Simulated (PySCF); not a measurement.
# NMR parameters of GeHMe2(NHMe)

GeHMe2(NHMe), C3H11GeN, point group C1.

Geometry:
```
atom   x (Å)   y (Å)   z (Å)
 Ge1   0.430   0.310   0.395
  H2   0.445   0.373   1.940
  C3   2.230   0.362  -0.347
  H4   2.751   1.283  -0.046
  H5   2.194   0.335  -1.447
  H6   2.811  -0.502   0.004
  C7  -0.633   1.803  -0.298
  H8  -0.203   2.765   0.022
  H9  -1.670   1.753   0.066
 H10  -0.650   1.780  -1.398
 N11  -0.265  -1.341  -0.027
 C12  -1.574  -1.736   0.431
 H13  -0.077  -1.641  -0.979
 H14  -1.714  -2.827   0.340
 H15  -1.682  -1.497   1.503
 H16  -2.427  -1.252  -0.091
```

GIAO calculations in PySCF 2.14 on the PBE0-D3(BJ)/def2-SVP structure: isolated species, non-relativistic, equivalent atoms averaged; basis pcSseg-1 (pcSseg-2 on Ge).

Task: Give the isotropic shieldings (ppm) with B3LYP, PBE, PBE0.

Result: 
```tsv
atoms	environment	B3LYP	PBE	PBE0
Ge1	germanium bonded to 2 C, N, H	1285	1257	1324
N11	nitrogen bonded to C, Ge, H	236.7	233.3	245.0
C12	carbon bonded to N, 3 H	144.7	144.9	150.7
C3/C7	carbon bonded to Ge, 3 H	180.8	181.4	186.5
H2	hydrogen on a germanium bonded to 2 C, N	26.78	26.36	26.64
H14/H15/H16	hydrogen on a carbon bonded to N	28.63	28.36	28.57
H4/H5/H6/H8/H9/H10	hydrogen on a carbon bonded to Ge	31.15	30.95	31.04
H13	hydrogen on a nitrogen bonded to C, Ge	32.16	31.88	32.08
HOMO–LUMO gap (eV)	–	6.89	5.23	7.45
```

Task: And the chemical shifts, against references computed in the same way?

Result: 
| atoms | nucleus, reference | B3LYP | PBE | PBE0 |
| --- | --- | --- | --- | --- |
| N11 | 15N, NH3 | 26.9 | 31.8 | 20.7 |
| C12 | 13C, TMS | 34.6 | 35.1 | 33.7 |
| C3/C7 | 13C, TMS | -1.5 | -1.4 | -2.1 |
| H2 | 1H, TMS | 4.60 | 4.84 | 4.63 |
| H14/H15/H16 | 1H, TMS | 2.75 | 2.84 | 2.70 |
| H4/H5/H6/H8/H9/H10 | 1H, TMS | 0.24 | 0.25 | 0.23 |
| H13 | 1H, TMS | -0.77 | -0.68 | -0.81 |

Task: Which part of the shielding of Ge1 depends on the functional?

Result: Diamagnetic: B3LYP 2761, PBE 2761, PBE0 2761 ppm; paramagnetic: B3LYP -1476, PBE -1504, PBE0 -1437 ppm. The diamagnetic part, set mainly by inner electrons, hardly moves; the paramagnetic part goes with low-lying magnetically allowed excitations and carries the spread.

Task: What couplings does PBE/pcJ-1 (pcSseg-1 on Ge) (spin–dipole term only in couplings to heteroatoms) give?

Result: 1J(C12,H14) = 125.3, 1J(C3,H4) = 122.8, 1J(N11,H13) = -69.7, 1J(N11,C12) = -4.1, 2J(H4,H5) = -11.8, 2J(H2,C3) = 11.3, 2J(H14,H15) = -11.1, 2J(H2,N11) = -8.8, 2J(C3,C7) = 4.8, 3J(H13,H14) = 7.6, 3J(H2,H13) = 6.0 Hz (averaged over equivalent pairs; isotopes 13C, 1H, 15N).

Relativistic effects, spin–orbit coupling among them, are left out; they matter for Ge and for the light atoms bonded to it. Experimental scales use liquid or dissolved standards, which lie at an offset from isolated NH3 (liquid NH3: subtract about 20 ppm).

Wall times with 16 atoms in the input: B3LYP/pcSseg-1 Ge:pcSseg-2 NMR shielding, 58 s; PBE0/pcSseg-1 Ge:pcSseg-2 NMR shielding, 87 s; PBE/pcSseg-1 Ge:pcSseg-2 NMR shielding, 88 s; PBE/pcJ-1 Ge:pcSseg-1 indirect spin-spin coupling, 1.9 min. They ran on one thread of Intel Xeon at 2.5 GHz. This isn't a like-for-like benchmark. The hosts were shared, so the times are rough.
